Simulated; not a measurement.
The gradient vanishes at this geometry of MoF6 (point group C2).

```xyz
7

Mo    -0.0200     0.1938    -0.0794
F      1.0349    -0.4940    -1.3950
F     -1.0302     0.4428     1.4152
F     -1.1229     0.9561    -1.3356
F     -0.6844    -1.7297     0.1116
F      0.8378     1.7925     0.2096
F      0.9850    -1.1615     1.0737
```
Charge 0, spin multiplicity 3.

Question: Minimum or saddle, according to r2SCAN/def2-TZVP with def2 ECPs, unrestricted?

Answer: Minimum. Vibrational wavenumbers (cm⁻¹): 67, 109, 182, 189, 214, 217, 254, 279, 315, 367, 498, 675, 685, 732, 750. At this level the state lies 85.0 kcal/mol above the end found at multiplicity 1. At this point <S²> = 2.01.  Spin–orbit coupling is left out, which matters for heavy atoms.
